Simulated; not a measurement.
Nudged elastic band run: BF2H3O

The input (input.yaml):

```yaml
crystal:
  periodic: [false, false, false]
  atoms:
    - { symbol: B, position_ang: [0.150341, -0.71964, 0.088073] }
    - { symbol: H, position_ang: [-0.192622, -1.867765, 0.199234] }
    - { symbol: O, position_ang: [1.128939, -0.264059, -0.723356] }
    - { symbol: H, position_ang: [1.579742, -0.943983, -1.253034] }
    - { symbol: F, position_ang: [-0.489365, 0.21958, 0.83529] }
    - { symbol: F, position_ang: [-0.192698, 2.977841, 1.155342] }
    - { symbol: H, position_ang: [-0.271837, 2.048326, 1.023951] }
basis:
  gaussian: { orbitals: def2-SVPD }
hamiltonian:
  xc: blyp
neb:
  order_check: false
  images: 3
  f_tol: 0.05
  max_iterations: 60
  climbing: true
  final_atoms:
    - { symbol: B, position_ang: [0.24641892, 0.76323884, -0.48715368] }
    - { symbol: H, position_ang: [-0.37418555, -0.83397224, 2.13437572] }
    - { symbol: O, position_ang: [1.42780103, 0.14616176, -0.74268797] }
    - { symbol: H, position_ang: [1.34789203, -0.68534862, -1.24132827] }
    - { symbol: F, position_ang: [-0.9358307, 0.26349341, -0.90266937] }
    - { symbol: F, position_ang: [0.24157253, 1.91650972, 0.19163365] }
    - { symbol: H, position_ang: [-0.24116825, -0.11978288, 2.37332993] }
  initial_path:
    images:
      - { positions_ang: [[0.150341, -0.71964, 0.088073], [-0.192622, -1.867765, 0.199234], [1.128939, -0.264059, -0.723356], [1.579742, -0.943983, -1.253034], [-0.489365, 0.21958, 0.83529], [-0.192698, 2.977841, 1.155342], [-0.271837, 2.048326, 1.023951]] }
      - { positions_ang: [[0.06746192, -0.35657299, 0.05107403], [-0.00690034, -0.99475669, 0.86780913], [1.11768131, -0.07403712, -0.77819545], [1.49663569, -0.87519925, -1.17982945], [-0.86072461, 0.11674824, 0.16878032], [-0.05955052, 2.23687549, 0.90013338], [-0.04210345, 1.39724232, 1.29572803]] }
      - { positions_ang: [[-0.01541715, 0.00649401, 0.01407506], [0.17882132, -0.12174839, 1.53638426], [1.10642362, 0.11598476, -0.83303489], [1.41352937, -0.80641549, -1.1066249], [-1.23208422, 0.01391649, -0.49772936], [0.07359696, 1.49590997, 0.64492477], [0.1876301, 0.74615865, 1.56750506]] }
      - { positions_ang: [[0.11550088, 0.38486643, -0.23653931], [-0.09768212, -0.47786031, 1.83537999], [1.26711232, 0.13107326, -0.78786143], [1.3807107, -0.74588205, -1.17397658], [-1.08395746, 0.13870495, -0.70019936], [0.15758475, 1.70620985, 0.41827921], [-0.02676907, 0.31318788, 1.97041749]] }
      - { positions_ang: [[0.24641892, 0.76323884, -0.48715368], [-0.37418555, -0.83397224, 2.13437572], [1.42780103, 0.14616176, -0.74268797], [1.34789203, -0.68534862, -1.24132827], [-0.9358307, 0.26349341, -0.90266937], [0.24157253, 1.91650972, 0.19163365], [-0.24116825, -0.11978288, 2.37332993]] }
```

Launched with:

```bash
$ dft run input.yaml --threads 2 --pin off --max-ram 3072MiB --backend cpu --events-out ev --progress --plain --runs-dir out
```

Output, in part (warnings, iteration lines, the closing report on the highest movable image, with atoms numbered from 0):

```
NEB end point (image 0): max|allowed force component| = 1.080e-2 eV/Å (the criterion of neb.relax_end_points is 1.000e-2)
NEB end point (image 4): max|allowed force component| = 1.572e-2 eV/Å (the criterion of neb.relax_end_points is 1.000e-2)
NEB iter   1: max|band force component| = 2.848e1 eV/Å  barrier→ = 5.4653 eV  barrier← = 6.3384 eV  Δτ_max = 0.2000 Å  (137 SCF iters)
NEB iter   2: max|band force component| = 4.451e0 eV/Å  barrier→ = 1.5989 eV  barrier← = 2.4719 eV  Δτ_max = 0.2000 Å  (107 SCF iters)
NEB iter   3: max|band force component| = 4.578e0 eV/Å  barrier→ = 1.6676 eV  barrier← = 2.5406 eV  Δτ_max = 0.1002 Å  (114 SCF iters)
NEB iter   4: max|band force component| = 2.326e0 eV/Å  barrier→ = 1.4876 eV  barrier← = 2.3606 eV  Δτ_max = 0.1004 Å  (110 SCF iters)
NEB iter   5: max|band force component| = 2.215e0 eV/Å  barrier→ = 1.0239 eV  barrier← = 1.8969 eV  Δτ_max = 0.1977 Å  (103 SCF iters)
NEB iter   6: max|band force component| = 6.709e0 eV/Å  barrier→ = 0.8457 eV  barrier← = 1.7188 eV  Δτ_max = 0.0998 Å  (108 SCF iters)
NEB iter   7: max|band force component| = 1.009e0 eV/Å  barrier→ = 0.4005 eV  barrier← = 1.2735 eV  Δτ_max = 0.1981 Å  (94 SCF iters)
NEB iter   8: max|band force component| = 8.396e-1 eV/Å  barrier→ = 0.2769 eV  barrier← = 1.1499 eV  Δτ_max = 0.1988 Å  (104 SCF iters)
NEB iter   9: max|band force component| = 6.173e-1 eV/Å  barrier→ = 0.2553 eV  barrier← = 1.1283 eV  Δτ_max = 0.1998 Å  (105 SCF iters)
NEB iter  10: max|band force component| = 9.222e-1 eV/Å  barrier→ = 0.2603 eV  barrier← = 1.1333 eV  Δτ_max = 0.1000 Å  (104 SCF iters)
NEB iter  11: max|band force component| = 5.736e-1 eV/Å  barrier→ = 0.2028 eV  barrier← = 1.0758 eV  Δτ_max = 0.0993 Å  (94 SCF iters)
NEB iter  12: max|band force component| = 9.324e-1 eV/Å  barrier→ = 0.1938 eV  barrier← = 1.0668 eV  Δτ_max = 0.0500 Å  (93 SCF iters)
NEB iter  13: max|band force component| = 5.477e-1 eV/Å  barrier→ = 0.1803 eV  barrier← = 1.0533 eV  Δτ_max = 0.0496 Å  (96 SCF iters)
NEB iter  14: max|band force component| = 5.155e-1 eV/Å  barrier→ = 0.1733 eV  barrier← = 1.0463 eV  Δτ_max = 0.0496 Å  (94 SCF iters)
NEB iter  15: max|band force component| = 3.708e-1 eV/Å  barrier→ = 0.1674 eV  barrier← = 1.0404 eV  CI = image 2  Δτ_max = 0.0503 Å  (96 SCF iters)
NEB iter  16: max|band force component| = 2.823e-1 eV/Å  barrier→ = 0.1721 eV  barrier← = 1.0451 eV  CI = image 2  Δτ_max = 0.0502 Å  (92 SCF iters)
NEB iter  17: max|band force component| = 3.242e-1 eV/Å  barrier→ = 0.1802 eV  barrier← = 1.0532 eV  CI = image 2  Δτ_max = 0.0503 Å  (93 SCF iters)
NEB iter  18: max|band force component| = 4.013e-1 eV/Å  barrier→ = 0.1887 eV  barrier← = 1.0617 eV  CI = image 2  Δτ_max = 0.1002 Å  (94 SCF iters)
NEB iter  19: max|band force component| = 7.111e-1 eV/Å  barrier→ = 0.2049 eV  barrier← = 1.0779 eV  CI = image 2  Δτ_max = 0.1005 Å  (95 SCF iters)
NEB iter  20: max|band force component| = 8.485e-1 eV/Å  barrier→ = 0.2288 eV  barrier← = 1.1018 eV  CI = image 2  Δτ_max = 0.2000 Å  (95 SCF iters)
NEB iter  21: max|band force component| = 1.409e0 eV/Å  barrier→ = 0.3340 eV  barrier← = 1.2070 eV  CI = image 2  Δτ_max = 0.1923 Å  (93 SCF iters)
NEB iter  22: max|band force component| = 2.754e0 eV/Å  barrier→ = 0.4096 eV  barrier← = 1.2827 eV  CI = image 2  Δτ_max = 0.1028 Å  (106 SCF iters)
NEB iter  23: max|band force component| = 1.915e0 eV/Å  barrier→ = 0.4433 eV  barrier← = 1.3163 eV  CI = image 2  Δτ_max = 0.1996 Å  (95 SCF iters)
NEB iter  24: max|band force component| = 2.300e0 eV/Å  barrier→ = 0.7174 eV  barrier← = 1.5904 eV  CI = image 2  Δτ_max = 0.1934 Å  (96 SCF iters)
NEB iter  25: max|band force component| = 3.264e0 eV/Å  barrier→ = 0.8861 eV  barrier← = 1.7592 eV  CI = image 2  Δτ_max = 0.2000 Å  (99 SCF iters)
NEB iter  26: max|band force component| = 2.839e0 eV/Å  barrier→ = 1.1459 eV  barrier← = 2.0190 eV  CI = image 2  Δτ_max = 0.2000 Å  (100 SCF iters)
NEB iter  27: max|band force component| = 1.882e0 eV/Å  barrier→ = 1.5387 eV  barrier← = 2.4117 eV  CI = image 2  Δτ_max = 0.2000 Å  (99 SCF iters)
NEB iter  28: max|band force component| = 1.201e0 eV/Å  barrier→ = 1.5233 eV  barrier← = 2.3963 eV  CI = image 2  Δτ_max = 0.1253 Å  (102 SCF iters)
NEB iter  29: max|band force component| = 1.315e0 eV/Å  barrier→ = 1.3901 eV  barrier← = 2.2631 eV  CI = image 2  Δτ_max = 0.0658 Å  (101 SCF iters)
NEB iter  30: max|band force component| = 1.034e0 eV/Å  barrier→ = 1.3539 eV  barrier← = 2.2269 eV  CI = image 2  Δτ_max = 0.1164 Å  (96 SCF iters)
NEB iter  31: max|band force component| = 8.778e-1 eV/Å  barrier→ = 1.3021 eV  barrier← = 2.1751 eV  CI = image 2  Δτ_max = 0.0160 Å  (94 SCF iters)
NEB iter  32: max|band force component| = 6.669e-1 eV/Å  barrier→ = 1.2842 eV  barrier← = 2.1572 eV  CI = image 2  Δτ_max = 0.0359 Å  (95 SCF iters)
NEB iter  33: max|band force component| = 1.269e-1 eV/Å  barrier→ = 1.2642 eV  barrier← = 2.1372 eV  CI = image 2  Δτ_max = 0.0209 Å  (82 SCF iters)
NEB iter  34: max|band force component| = 9.581e-2 eV/Å  barrier→ = 1.2610 eV  barrier← = 2.1340 eV  CI = image 2  Δτ_max = 0.0260 Å  (81 SCF iters)
NEB iter  35: max|band force component| = 7.608e-2 eV/Å  barrier→ = 1.2588 eV  barrier← = 2.1318 eV  CI = image 2  Δτ_max = 0.0223 Å  (95 SCF iters)
NEB iter  36: max|band force component| = 6.054e-2 eV/Å  barrier→ = 1.2577 eV  barrier← = 2.1307 eV  CI = image 2  Δτ_max = 0.0109 Å  (88 SCF iters)
NEB iter  37: max|band force component| = 2.532e-2 eV/Å  barrier→ = 1.2574 eV  barrier← = 2.1304 eV  CI = image 2  Δτ_max = 0.0000 Å  (176 SCF iters)
Total energy: -8201.08163112 eV, -301.3841910507 hartree
Atom 0 at    -0.079016     0.048660    -0.017839 Å, force    -0.003560     0.017081    -0.023747 eV/Å
Atom 1 at     0.108319    -0.358030     1.283093 Å, force     0.002735    -0.023884     0.000486 eV/Å
Atom 2 at     0.889471    -0.310522    -0.907662 Å, force     0.001352     0.000321     0.021503 eV/Å
Atom 3 at     1.809739    -0.148649    -0.643111 Å, force    -0.002366    -0.003411    -0.000473 eV/Å
Atom 4 at    -1.372658    -0.077526    -0.355098 Å, force     0.009183     0.002508     0.016768 eV/Å
Atom 5 at     0.173823     1.629921     0.626010 Å, force    -0.005304     0.002313    -0.002874 eV/Å
Atom 6 at     0.182823     0.666446     1.340107 Å, force    -0.002041     0.005072    -0.011662 eV/Å
Dipole moment:     0.458915    -0.156277     0.352396 e Å
```

The run converged. Neighbouring images differ by up to 2.1 eV, so the band resolves the path poorly. Another band between the same ends (7 images) ends at a top of the same energy, where a vibrational analysis finds 1 clearly imaginary mode. So few images can step over the top or miss a turn of the path. The orbitals stay closed-shell, which can raise the energy where a bond breaks towards radicals; this wasn't checked here.

Final band (atoms are numbered from 1 in the order of the input):

| image | path coordinate (Å) | energy (eV) | B1–H2 (Å) | F6–H7 (Å) | B1–F6 (Å) |
| --- | --- | --- | --- | --- | --- |
| 0 | 0.00 | 0.00 | 1.20 | 0.94 | 3.86 |
| 1 | 2.06 | 0.08 | 1.20 | 0.94 | 2.96 |
| 2 | 4.12 | 1.26 | 1.38 | 1.20 | 1.73 |
| 3 | 5.53 | -0.84 | 2.59 | 2.53 | 1.35 |
| 4 | 6.95 | -0.87 | 3.13 | 3.02 | 1.34 |

Time of the run: 2.6 min on 2 threads of Arm Neoverse V2, on a shared host, peak memory 0.12 GiB.
